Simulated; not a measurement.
All-electron atom: Po+ in [Hg] 6p3 (the NIST ground configuration). Calculated with a radial shooting solver on a logarithmic mesh with Libxc functionals: Dirac Kohn-Sham, PBEsol, spin-unpolarised, spherical densities, point nucleus; open shells fill j = l - 1/2 first.

Normalised radial functions P(r) = r R(r) (large component), r in bohr:

r	5d3/2	5d5/2	6p3/2
0.0011	0.0000	0.0000	0.0007
0.001491	0.0001	0.0000	0.0013
0.002036	0.0002	0.0001	0.0022
0.00276	0.0003	0.0001	0.0039
0.00374	0.0007	0.0003	0.0066
0.005069	0.0014	0.0008	0.0112
0.00687	0.0030	0.0019	0.0184
0.009311	0.0062	0.0043	0.0296
0.01262	0.0129	0.0096	0.0455
0.0171	0.0263	0.0207	0.0660
0.02336	0.0527	0.0436	0.0887
0.03166	0.0987	0.0851	0.1036
0.04291	0.1719	0.1534	0.0959
0.05816	0.2687	0.2476	0.0487
0.07882	0.3576	0.3404	-0.0389
0.1068	0.3643	0.3619	-0.1266
0.1448	0.1976	0.2185	-0.1325
0.1962	-0.1511	-0.1118	-0.0042
0.2681	-0.4955	-0.4646	0.1734
0.3633	-0.4855	-0.4948	0.1799
0.4923	-0.0043	-0.0584	-0.0533
0.6673	0.6602	0.5948	-0.3003
0.9043	1.0417	1.0075	-0.2557
1.226	0.9471	0.9565	0.1051
1.661	0.5842	0.6159	0.5091
2.251	0.2506	0.2780	0.6906
3.075	0.0684	0.0812	0.5829
4.168	0.0113	0.0146	0.3311
5.649	0.0009	0.0013	0.1234
7.656	0.0000	0.0001	0.0269

5d3/2: eigenvalue -42.878 eV, 2 radial nodes at r = 0.174, 0.493 bohr, <r> = 1.15 bohr, 90 % of the charge inside 1.72 bohr. 5d5/2: eigenvalue -39.429 eV, 2 radial nodes at r = 0.179, 0.506 bohr, <r> = 1.19 bohr, 90 % of the charge inside 1.78 bohr. 6p3/2: eigenvalue -11.860 eV, 4 radial nodes at r = 0.0697, 0.198, 0.466, 1.14 bohr, <r> = 2.73 bohr, 90 % of the charge inside 4.03 bohr.

Cost: the calculation behind this needed 0.25 s (wall time) on one thread of Arm Neoverse N1. The host was shared with other jobs, which can slow a run.
